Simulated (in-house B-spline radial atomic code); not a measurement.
Orbital energies and mean radii along the 22-electron series, configuration [Ar] 3d4. The effective charge is n√(-2ε), a non-relativistic measure. Computed with a radial B-spline atomic code at the basis-set limit: Dirac-Hartree-Fock, average of the configuration, finite nuclei.

| ion | Z | energy of 2p3/2 (Eh) | mean radius of 2p3/2 (bohr) | energy of 2s1/2 (Eh) | mean radius of 2s1/2 (bohr) | energy of 3p1/2 (Eh) | mean radius of 3p1/2 (bohr) | energy of 3d5/2 (Eh) | mean radius of 3d5/2 (bohr) | effective charge of 2p3/2 |
| --- | --- | --- | --- | --- | --- | --- | --- | --- | --- | --- |
| Au57+ | 79 | -582.77 | 0.065972 | -673.04 | 0.069972 | -244.35 | 0.16468 | -211.38 | 0.15698 | 68.28 |
| Hg58+ | 80 | -600.25 | 0.065043 | -695.14 | 0.068774 | -252.84 | 0.16178 | -218.34 | 0.1546 | 69.296 |
| Tl59+ | 81 | -617.99 | 0.064137 | -717.73 | 0.067603 | -261.51 | 0.15896 | -225.42 | 0.15229 | 70.313 |
| Pb60+ | 82 | -636.01 | 0.063255 | -740.83 | 0.066458 | -270.36 | 0.15621 | -232.6 | 0.15005 | 71.331 |
| Bi61+ | 83 | -654.29 | 0.062394 | -764.43 | 0.065336 | -279.4 | 0.15353 | -239.9 | 0.14788 | 72.349 |
| Po62+ | 84 | -672.84 | 0.061554 | -788.55 | 0.064238 | -288.64 | 0.15091 | -247.31 | 0.14576 | 73.367 |
| At63+ | 85 | -691.67 | 0.060735 | -813.22 | 0.063161 | -298.06 | 0.14835 | -254.84 | 0.1437 | 74.387 |
| Rn64+ | 86 | ? | ? | ? | ? | ? | ? | ? | ? | ? |
| Fr65+ | 87 | -730.14 | 0.059154 | -864.16 | 0.061074 | -317.52 | 0.14341 | -270.23 | 0.13975 | 76.427 |
| Ra66+ | 88 | -749.78 | 0.058391 | -890.5 | 0.06006 | -327.56 | 0.14102 | -278.09 | 0.13786 | 77.448 |
| Ac67+ | 89 | -769.7 | 0.057646 | -917.43 | 0.059064 | -337.81 | 0.13868 | -286.07 | 0.13601 | 78.47 |
| Th68+ | 90 | -789.89 | 0.056917 | -944.93 | 0.058088 | -348.27 | 0.13639 | -294.16 | 0.13421 | 79.493 |
| Pa69+ | 91 | ? | ? | ? | ? | ? | ? | ? | ? | ? |
| U70+ | 92 | -831.1 | 0.055509 | -1001.83 | 0.056187 | -369.87 | 0.13195 | -310.68 | 0.13075 | 81.54 |
| Np71+ | 93 | -852.12 | 0.054828 | -1031.3 | 0.055259 | -381.01 | 0.12979 | -319.11 | 0.12908 | 82.565 |
| Pu72+ | 94 | -873.42 | 0.054162 | -1061.34 | 0.054351 | -392.39 | 0.12768 | -327.65 | 0.12746 | 83.59 |
| Am73+ | 95 | -894.99 | 0.053509 | -1092.12 | 0.053455 | -404.01 | 0.12561 | -336.31 | 0.12587 | 84.616 |
| Cm74+ | 96 | -916.84 | 0.052871 | -1123.65 | 0.052572 | -415.87 | 0.12357 | -345.08 | 0.12432 | 85.643 |
| Bk75+ | 97 | -938.97 | 0.052246 | -1155.88 | 0.051705 | -427.99 | 0.12157 | -353.97 | 0.12281 | 86.671 |
| Cf76+ | 98 | ? | ? | ? | ? | ? | ? | ? | ? | ? |
| Es77+ | 99 | -984.07 | 0.051034 | -1222.58 | 0.050011 | -453.03 | 0.11768 | -372.08 | 0.11988 | 88.728 |

**Question.** Fill in the row of Rn64+.

**Answer.** energy of 2p3/2 (Eh): -710.77; mean radius of 2p3/2 (bohr): 0.059935; energy of 2s1/2 (Eh): -838.4; mean radius of 2s1/2 (bohr): 0.062108; energy of 3p1/2 (Eh): -307.69; mean radius of 3p1/2 (bohr): 0.14585; energy of 3d5/2 (Eh): -262.47; mean radius of 3d5/2 (bohr): 0.1417; effective charge of 2p3/2: 75.407.

**Question.** Fill in the row of Pa69+.

**Answer.** energy of 2p3/2 (Eh): -810.36; mean radius of 2p3/2 (bohr): 0.056205; energy of 2s1/2 (Eh): -973.1; mean radius of 2s1/2 (bohr): 0.057127; energy of 3p1/2 (Eh): -358.96; mean radius of 3p1/2 (bohr): 0.13415; energy of 3d5/2 (Eh): -302.36; mean radius of 3d5/2 (bohr): 0.13246; effective charge of 2p3/2: 80.516.

**Question.** Fill in the row of Cf76+.

**Answer.** energy of 2p3/2 (Eh): -961.38; mean radius of 2p3/2 (bohr): 0.051634; energy of 2s1/2 (Eh): -1188.84; mean radius of 2s1/2 (bohr): 0.050852; energy of 3p1/2 (Eh): -440.38; mean radius of 3p1/2 (bohr): 0.11961; energy of 3d5/2 (Eh): -362.97; mean radius of 3d5/2 (bohr): 0.12133; effective charge of 2p3/2: 87.699.

**Question.** How does the screening of 2p3/2 change?

**Answer.** Z less the effective charge goes from 10.72 at Z = 79 to 10.27 at Z = 99; as the effective charge is taken from the energy by the non-relativistic formula, relativistic binding enters this too.

Timing: 21 timed runs behind this needed 0.34 to 0.85 s of wall time each (median 0.53 s), on one thread (processor not recorded).
